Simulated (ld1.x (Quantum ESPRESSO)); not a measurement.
**Cutoff test, lawrencium (Lr), TM**

* Element: lawrencium
* Generator: ld1.x (Quantum ESPRESSO) 7.5
* Type: norm-conserving Troullier–Martins (Kleinman–Bylander form)
* Functional: revPBE
* Relativity: scalar-relativistic
* Frozen core: [Xe] 4f14 5d10 5f14
* Valence charge: 11
* Reference configuration: 6s2 6p6 6d1 7s0.5 7p0 (charge +1.5)
* Partial waves: 6s (bound): rc 1.24 bohr; 6d (bound): rc 2.25 bohr; 6p (bound): rc 1.50 bohr
* Local potential: the p channel
* Core correction: none

Occupied shells without a wave of their own: 7s. They enter only through the test configuration that unscreens the potential.

The pseudo-atom Hamiltonian at the reference potential is diagonalised in spherical Bessel functions j_l(qr) that vanish at 20 bohr, with q² up to the cutoff. All-electron valence levels (Ry): 6s -6.0073, 7s -1.0290, 6d -0.7853, 6p -2.9749, 7p -0.6045.

Problem. How do the lowest levels (Ry) of each channel move with the cutoff, and are there ghosts?

Solution.

| cutoff (Ry) | s #1 | s #2 | d #1 | p #1 | p #2 | f #1 | f #2 | Σ f·Δε (mRy) |
| --- | --- | --- | --- | --- | --- | --- | --- | --- |
| 8 | -4.8610 | -0.9014 | -0.7396 | -2.7620 | -0.5785 | -0.1949 | -0.0812 | 3683.3 |
| 15 | -5.2825 | -0.9376 | -0.7838 | -2.8299 | -0.5911 | -0.1960 | -0.0825 | 2370.9 |
| 30 | -5.9078 | -1.0228 | -0.7853 | -2.9514 | -0.6029 | -0.1962 | -0.0827 | 347.1 |
| 45 | -5.9367 | -1.0288 | -0.7853 | -2.9693 | -0.6055 | -0.1962 | -0.0827 | 178.7 |
| 60 | -5.9707 | -1.0325 | -0.7853 | -2.9711 | -0.6056 | -0.1962 | -0.0828 | 98.6 |
| 90 | -6.0041 | -1.0369 | -0.7853 | -2.9747 | -0.6059 | -0.1962 | -0.0828 | 8.0 |
| 140 | -6.0065 | -1.0372 | -0.7853 | -2.9749 | -0.6059 | -0.1962 | -0.0828 | 2.0 |
| 200 | -6.0073 | -1.0372 | -0.7853 | -2.9749 | -0.6059 | -0.1962 | -0.0828 | 0.2 |
| 400 | -6.0074 | -1.0372 | -0.7853 | -2.9749 | -0.6059 | -0.1962 | -0.0828 | 0.0 |

Result: no extra level below or beside the all-electron valence levels (s, d, p, f tested); 10 mRy is reached at 90 Ry and 1 mRy at 160 Ry.

1 of 7 tests not solved or not reliable.

The run behind this took 2.3 s of wall time on one thread (processor not recorded).
